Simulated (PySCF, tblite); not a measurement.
Isomers of C6H7F2NO, one GFN2-xTB conformer each. Single-point energies are computed at PBE0/pcSseg-1 (PySCF, gas phase, no added dispersion term), electronic only.

```
                    SMILES  GFN2-xTB relative energy (kJ/mol)
O=CN[C@@H]1C=C[C@@H]1C(F)F                               13.3
   C#C[C@@H](C(=O)NC)C(F)F                               38.8
          CC(C)c1noc(F)c1F                                0.0
```

Conformers: `[O:1]=[CH:2][NH:3][C@@H:4]1[CH:5]=[CH:6][C@@H:7]1[CH:8]([F:9])[F:10]` with O1–C2–N3–C4 0°, C2–N3–C4–C5 -148°, C6–C7–C8–F9 -40°; `[CH:1]#[C:2][C@@H:3]([C:4](=[O:5])[NH:6][CH3:7])[CH:8]([F:9])[F:10]` with C2–C3–C4–O5 -152°, C3–C4–N6–C7 177°, C2–C3–C8–F9 -58°; `[CH3:1][CH:2]([CH3:3])[c:4]1[n:5][o:6][c:7]([F:8])[c:9]1[F:10]` with C1–C2–C4–N5 -119°.

What does PBE0/pcSseg-1 give for the same structures?

| SMILES | PBE0/pcSseg-1 E (Eh) | PBE0/pcSseg-1 (kJ/mol) | GFN2-xTB (kJ/mol) | point group |
| --- | --- | --- | --- | --- |
| O=CN[C@@H]1C=C[C@@H]1C(F)F | -561.81235 | 0.0 | 13.3 | C1 |
| C#C[C@@H](C(=O)NC)C(F)F | -561.79689 | 40.6 | 38.8 | C1 |
| CC(C)c1noc(F)c1F | -561.77740 | 91.8 | 0.0 | Cs |

GFN2-xTB puts CC(C)c1noc(F)c1F lowest instead; measured from each level's own lowest isomer, the values differ by up to 91.8 kJ/mol (CC(C)c1noc(F)c1F: 0.0 against 91.8). As drawn, the lowest has a four-membered ring, a C=O bond and an N–H bond, which the highest lacks; the highest has an aromatic ring and an N–O linkage, which the lowest lacks.

Which frontier levels, dipoles and rotational constants go with these structures?

| SMILES | HOMO (eV, PBE0/pcSseg-1) | LUMO (eV) | dipole (D) | A, B, C (MHz) |
| --- | --- | --- | --- | --- |
| O=CN[C@@H]1C=C[C@@H]1C(F)F | -7.53 | -0.38 | 2.21 | 2094, 942.2, 789.2 |
| C#C[C@@H](C(=O)NC)C(F)F | -7.57 | 0.23 | 2.82 | 1860, 977.1, 840.3 |
| CC(C)c1noc(F)c1F | -7.70 | -0.50 | 2.17 | 2424, 954.6, 802.5 |

What happens when harmonic zero-point energies from GFN2-xTB frequencies are added?

```json
{"SMILES": "O=CN[C@@H]1C=C[C@@H]1C(F)F", "ZPE (kJ/mol)": "321.6", "electronic (kJ/mol)": "0.0", "with ZPE (kJ/mol)": "0.0"}
{"SMILES": "C#C[C@@H](C(=O)NC)C(F)F", "ZPE (kJ/mol)": "315.8", "electronic (kJ/mol)": "40.6", "with ZPE (kJ/mol)": "34.8"}
{"SMILES": "CC(C)c1noc(F)c1F", "ZPE (kJ/mol)": "326.9", "electronic (kJ/mol)": "91.8", "with ZPE (kJ/mol)": "97.1"}
```

The zero-point energies span 11.1 kJ/mol. The order is unchanged.

Wall time of the runs with 17 atoms in the input: PBE0/pcSseg-1 NMR shielding in PySCF (3 runs), 31 s to 1.9 min each. They ran on one thread of various Arm Neoverse and Intel Xeon processors. Each time covers all that its run computed. The hosts were shared with other jobs, which can slow a run.
